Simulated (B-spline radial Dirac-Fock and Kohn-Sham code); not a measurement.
# How the binding energies of Fr³⁴⁺ add up

System: Fr³⁴⁺, [Kr] 4d10 4f7; nuclear rms radius 5.6951 fm (A = 223).

Method: Dirac-Fock (average of configuration) total-energy differences with a finite nucleus, the Breit interaction including its frequency dependence, and self-energy and vacuum-polarisation corrections. Computed with a B-spline atomic structure program. Correlation and solid-state effects are left out. Energies are counted from the vacuum level.

All terms are in eV, carry their sign (relaxation lowers the binding energy) and add up to the binding energy; ⟨r⟩ is the mean radius of the orbital in the initial state.

| subshell | −ε (Koopmans) | relaxation | Breit | QED | binding energy | ⟨r⟩ (bohr) |
| --- | --- | --- | --- | --- | --- | --- |
| 1s | 103063.1 | -78.15 | -395.50 | -210.18 | 102379.3 | 0.015 |
| 2s | 20008.0 | -38.90 | -48.23 | -33.59 | 19887.3 | 0.061 |
| 2p1/2 | 19274.3 | -44.18 | -79.44 | -1.81 | 19148.8 | 0.050 |
| 2p3/2 | 16360.6 | -39.24 | -44.54 | -4.13 | 16272.7 | 0.060 |
| 3s | 5913.7 | -15.20 | -9.78 | -7.97 | 5880.7 | 0.159 |
| 3p1/2 | 5583.7 | -16.44 | -16.23 | -0.68 | 5550.4 | 0.150 |
| 3p3/2 | 4910.2 | -14.24 | -8.66 | -1.12 | 4886.2 | 0.167 |
| 3d3/2 | 4384.4 | -17.12 | -7.37 | 0.54 | 4360.5 | 0.145 |
| 3d5/2 | 4245.2 | -16.33 | -4.98 | 0.18 | 4224.1 | 0.150 |
| 4s | 2295.4 | -3.04 | -2.68 | -2.25 | 2287.4 | 0.339 |
| 4p1/2 | 2147.1 | -3.17 | -4.34 | -0.18 | 2139.4 | 0.337 |
| 4p3/2 | 1958.4 | -2.54 | -2.21 | -0.31 | 1953.4 | 0.366 |
| 4d3/2 | 1718.4 | -2.78 | -1.70 | 0.14 | 1714.0 | 0.359 |
| 4d5/2 | 1681.4 | -2.56 | -1.07 | 0.04 | 1677.8 | 0.368 |
| 4f | 1384.2 | -3.06 | -0.21 | 0.10 | ? | 0.349 |

Question: Which binding energy belongs in the row of 4f?

Answer: 1381.0 eV, the sum of the terms in that row (to rounding).

For the deepest level, K (1s), the Breit terms make up -0.386 % of the binding energy, QED -0.205 % and orbital relaxation -0.076 %.

Spin-orbit splittings: 2p 2876.2 eV, 3p 664.2 eV, 3d 136.4 eV, 4p 186.0 eV, 4d 36.24 eV.

Going to the tabulated ground configuration of the next ion removes an electron from N6,7 (4f), computed at 1381.0 eV. NIST lists 1380 ± 70 eV as the ionisation energy of this species (theoretical), -1.02 eV from the computed value, within the stated uncertainty.
